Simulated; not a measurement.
Reactions of C2H8B2O, SMILES `CCBBO`.

Gas-phase electronic energies from the program, PBE0-D4/def2-TZVP geometries. CCSD(T)/CBS is the MP2 limit (def2-TZVPP, def2-QZVPP) plus CCSD(T) − MP2 in def2-TZVPP, frozen cores. This one scheme is used for every species, atoms too. Double bonds are as drawn, so ΔE can hold a change between cis and trans. Functionals use def2-TZVPP. Open shells (•) are unrestricted, without spin–orbit coupling. Spin–orbit coupling would lower the free atoms: a little for B, C, O. For Ge, Se outer-core shells are correlated without core-valence functions, so the limit isn't a true one: a few kJ/mol of doubt a bond, and 10 to 20 or more in all where bonds break to atoms. Scalar relativity is left out up to krypton. One conformer a species, not always the lowest.

```json
{"reaction": "`CCBBO` + H₂ → `CBBO` + CH₄", "CCSD(T)/CBS(def2) (kJ/mol)": "-76"}
{"reaction": "`CCBBO` + `N[SiH]([SiH3])Cl` → `CCBB[SiH3]` + `N[SiH](O)Cl`", "CCSD(T)/CBS(def2) (kJ/mol)": "11"}
{"reaction": "`CCBBO` → 2 B• + 2 C• + 8 H• + O•", "CCSD(T)/CBS(def2) (kJ/mol)": "4994"}
{"reaction": "`CCBBO` → `BBO` + `C=C`", "CCSD(T)/CBS(def2) (kJ/mol)": "141"}
{"reaction": "`CCBBO` + `C[S][Zn][SH]` → `C[S][Zn][S]C` + `CBBO`", "CCSD(T)/CBS(def2) (kJ/mol)": "18"}
{"reaction": "`CCBBO` + H₂ → `BBCC` + H₂O", "CCSD(T)/CBS(def2) (kJ/mol)": "?"}
{"reaction": "`CCBBO` + `C/C=[N]\\[GeH3]` → `OB/C=[N]/[GeH3]` + `CBCC`", "CCSD(T)/CBS(def2) (kJ/mol)": "-70"}
{"reaction": "`CCBBO` + H₂Se → `CCB[SeH]` + `BO`", "CCSD(T)/CBS(def2) (kJ/mol)": "?"}
{"reaction": "`CCBBO` + `NCN[SiH3]` → `CCBCN` + `OBN[SiH3]`", "CCSD(T)/CBS(def2) (kJ/mol)": "?"}
{"reaction": "`CCBBO` + `CN[SiH](C)O` → `CCBNC` + `C[SiH](O)BO`", "CCSD(T)/CBS(def2) (kJ/mol)": "-79"}
```

(1) Fill in the missing values. (Estimate.)

Largest T1 diagnostic: 0.014, for B•.

Answers

(1) The calculation gave: `CCBBO` + H₂ → `BBCC` + H₂O: +100.1 kJ/mol; `CCBBO` + H₂Se → `CCB[SeH]` + `BO`: -123.1 kJ/mol; `CCBBO` + `NCN[SiH3]` → `CCBCN` + `OBN[SiH3]`: -207.0 kJ/mol.

Wall-clock times of runs on species here (2 to 15 atoms): PBE0-D4/def2-TZVPP single point (25 runs), 0.05 to 8.5 s each on 2 to 4 threads, plus one NVIDIA H100 GPU for one of the runs; MP2/def2-QZVPP single point (17 runs), 6.5 to 45 s each on 2 to 4 threads; PBE0-D4/def2-TZVP relaxation (25 runs), 0.15 s to 2.1 min each on 2 to 4 threads, plus one NVIDIA H100 GPU for one of the runs; CCSD(T)/def2-TZVPP single point (23 runs), 0.1 s to 16 min each on 2 to 4 threads. They ran on various AMD EPYC, Arm Neoverse and Intel Xeon processors (where recorded). Some hosts and some GPUs were shared with other jobs. The program was a development build.
